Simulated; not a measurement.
Calculated with an electronic-structure code (gas phase, PBE0-D4/def2-TZVP geometries, no zero-point term in ΔE). CCSD(T)/CBS adds triple-zeta CCSD(T) − MP2 to the extrapolated MP2 energy (def2 sets, frozen cores). This one scheme is used for every species. Functionals use def2-TZVPP. B3LYP here is the variant with VWN-RPA as its local correlation; programs differ in this. For Ge outer-core shells are correlated without core-valence functions, which leaves a few kJ/mol of doubt a bond. Scalar relativity is left out up to krypton. Each species was taken in one conformer, which may not be the lowest.

Consider the substitution at a C–O bond: `OC(O)[O][GeH3]` + `BS` → `BSC(O)O` + `[OH][GeH3]`.

`OC(O)[O][GeH3]`:

Z-matrix (Å, degrees):
```
C
O 1 1.378
O 1 1.371 2 110.3
O 1 1.407 2 112.1 3 119.0
H 1 1.100 2 105.5 3 -121.1
H 2 0.965 1 106.8 3 -48.6
Ge 3 1.800 1 118.9 2 164.2
H 4 0.962 1 108.2 2 60.9
H 7 1.533 3 102.4 1 162.3
H 7 1.537 3 108.5 1 44.0
H 7 1.532 3 110.5 1 -78.9
```

`BS`:

Z-matrix (Å, degrees):
```
B
S 1 1.765
H 1 1.192 2 115.8
H 1 1.190 2 121.4 3 -180.0
H 2 1.344 1 99.2 3 180.0
```

`BSC(O)O`:

Cartesian coordinates in Å:
```
B -1.740 -1.006 -0.158
S -0.983 0.545 -0.467
C 0.808 0.245 -0.010
O 1.167 1.094 1.027
O 1.649 0.466 -1.061
H -1.094 -1.924 0.249
H -2.910 -1.088 -0.366
H 0.872 -0.815 0.253
H 0.488 1.066 1.709
H 1.742 1.419 -1.176
```

`[OH][GeH3]`:

Cartesian coordinates in Å:
```
O 0.584 -0.521 -1.127
Ge -0.239 0.288 0.232
H 1.049 -1.316 -0.856
H -0.906 1.510 -0.405
H 0.792 0.700 1.300
H -1.280 -0.661 0.855
```

```tsv
level	ΔE (kcal/mol)
PBE0-D4	4.8
B3LYP-D4	5.4
```

What does CCSD(T)/CBS give? (Estimate.)

Computed: +5.3 kcal/mol. The listed levels differ from it by -0.5, 0.1 kcal/mol.

Largest T1 diagnostic among the species: 0.015.

From PBE to PBE0 (25 % exact exchange), in def2-TZVPP and without D4, ΔE moves by +1.8 kcal/mol. In def2-TZVPP, CCSD(T) changes the Hartree–Fock value by −3.9 kcal/mol (the triples alone add −0.9 kcal/mol) and MP2 changes it by −5.3 kcal/mol.

CCSD(T)/CBS has its own doubt, a few kJ/mol and more with outer-core shells, so smaller differences from it don't rank the levels.

Wall times of runs on species here (5 to 11 atoms): PBE0-D4/def2-TZVPP single point (4 runs), 0.4 to 4.2 s each; B3LYP-D4/def2-TZVPP single point (4 runs), 0.55 to 6.5 s each; PBE0-D4/def2-TZVP vibrational analysis (2 runs), 8 to 11 s each; PBE0-D4/def2-TZVP relaxation (4 runs), 2.2 to 51 s each; CCSD(T)/def2-TZVPP single point (4 runs), 1.5 s to 6.8 min each. They ran on 2 to 4 threads of various AMD EPYC, Arm Neoverse and Intel Xeon processors. The hosts were shared, and the program was a development build.
